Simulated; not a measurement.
Gas-phase electronic energies from the program, PBE0-D4/def2-TZVP geometries. CBS: MP2 limit from def2 TZ/QZ plus the TZ coupled-cluster correction, frozen cores. This one scheme is used for every species. DFT in def2-TZVPP. B3LYP here is the variant with VWN-RPA as its local correlation; programs differ in this. Each species was taken in one conformer, which may not be the lowest.

Reaction (silylene formation by 1,1-elimination): `OCO[SiH2]O` → `OCO` + `O[SiH]`

(1) Is it downhill or uphill in electronic energy at CCSD(T)/CBS, and by how much? (An estimate is asked.)

(2) What do these levels give: r2SCAN-D4, B3LYP-D4, ωB97X-V, B2PLYP, PBE, PBE0, HF/def2-TZVPP, MP2/def2-TZVPP, CCSD/def2-TZVPP, HF/def2-QZVPP, MP2/def2-QZVPP, MP2/CBS(def2)? (Best estimate.)

Largest T1 diagnostic among the species: 0.016.

Answers

(1) The calculation gave: Uphill: ΔE = +295.1 kJ/mol.

(2) The program gave: r2SCAN-D4 309.6, B3LYP-D4 288.9, ωB97X-V 303.3, B2PLYP 289.2, PBE 268.7, PBE0 287.3, HF/def2-TZVPP 297.7, MP2/def2-TZVPP 308.7, CCSD/def2-TZVPP 290.1, HF/def2-QZVPP 298.6, MP2/def2-QZVPP 311.6, MP2/CBS(def2) 313.2 kJ/mol.

The D4 term adds +14.8 kJ/mol with B3LYP and +8.1 kJ/mol with PBE0; it sums over pairs of atoms, weighted by their polarisabilities, and B3LYP, whose exchange is more repulsive, gets the larger term. From PBE to PBE0 (25 % exact exchange), in def2-TZVPP and without D4, ΔE moves by +18.6 kJ/mol.

Wall-clock times of runs on species here (4 to 11 atoms): PBE0-D4/def2-TZVPP single point (3 runs), 0.3 to 3 s each on 2 to 4 threads; wB97X-V/def2-TZVPP single point (3 runs), 0.95 to 8 s each on 2 to 4 threads; PBE0-D4/def2-TZVP vibrational analysis, 6 s on 4 threads; MP2/def2-QZVPP single point, 29 s on 4 threads. They ran on various AMD EPYC and Arm Neoverse processors. The hosts were shared with other jobs. The program was a development build.
